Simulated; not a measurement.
PBE against PBE0 for [GaCl2]+. Each level is taken at its own relaxed geometries (where no basis is named, def2-TZVP; DFT functionals carry a dispersion term only where D3 is named).

The structure compared is the lowest at PBE0 among those that both levels reach and that pass the checks made (modes over 15 cm⁻¹, clear bonding, no singlet with degenerate open orbitals and, where defined, T1 under 0.022 for singlets or 0.03 for open shells and <S²> within 0.1 of the pure value). Its geometry at PBE:

```xyz
3

Ga    -0.0002     0.0002    -0.0001
Cl     1.4589     0.3521    -1.3821
Cl    -1.4587    -0.3523     1.3822
```
Charge +1, spin multiplicity 1.

| quantity | PBE | r2SCAN | B3LYP (VWN5) | PBE0 |
|---|---|---|---|---|
| triplet above singlet (kcal/mol) | 57.2 | 58.7 | - | ? |
| mean Cl–Ga bond of the singlet (Å) | 2.040 | 2.021 | 2.040 | ? |
| highest mode of the singlet (cm⁻¹) | 584 | 609 | 588 | ? |
| harmonic zero-point energy of the singlet (kcal/mol) | 1.72 | 1.79 | 1.74 | ? |

Problem. Estimate the withheld PBE0 values from the levels shown.

Solution. 
- triplet above singlet (kcal/mol), PBE0: 62.4
- mean Cl–Ga bond of the singlet (Å), PBE0: 2.024
- highest mode of the singlet (cm⁻¹), PBE0: 609
- harmonic zero-point energy of the singlet (kcal/mol), PBE0: 1.80

PBE − PBE0: triplet above singlet (kcal/mol) -5.2; mean Cl–Ga bond of the singlet (Å) +0.016; highest mode of the singlet (cm⁻¹) -25; harmonic zero-point energy of the singlet (kcal/mol) -0.08.

A dash: that level gave no like point that passes the checks.

Energy differences are electronic, without zero-point terms. Open shells are unrestricted. Singlets are unrestricted at PBE, r2SCAN, PBE0, B3LYP (VWN5). Only some starts were tried; other isomers or loose complexes may lie lower. Modes are matched by rank, not by symmetry. The multiplicity alone is fixed; the levels may sit in different spatial states. 

PBE0 is itself an approximate functional, so these are differences between two approximations. Differences are taken before rounding.
Like structures have the same bonds, angles within 12° and torsions within 30°; open shells and d-metal species must also agree within 0.045 Å and 12 % in the top mode, and such a diatomic may not be both longer by over 0.015 Å and stiffer by over 3 % at one level, to screen out the grossest mismatches of electronic state.
Bonds are judged by distance (1.2 times the sum of covalent radii, 1.32 for bridging hydrogen, 1.5 where pieces are held stiffly; atoms across a flat four-ring of two O, N, S or halogen bridges, and doubly bridged s-block atoms, are not joined).
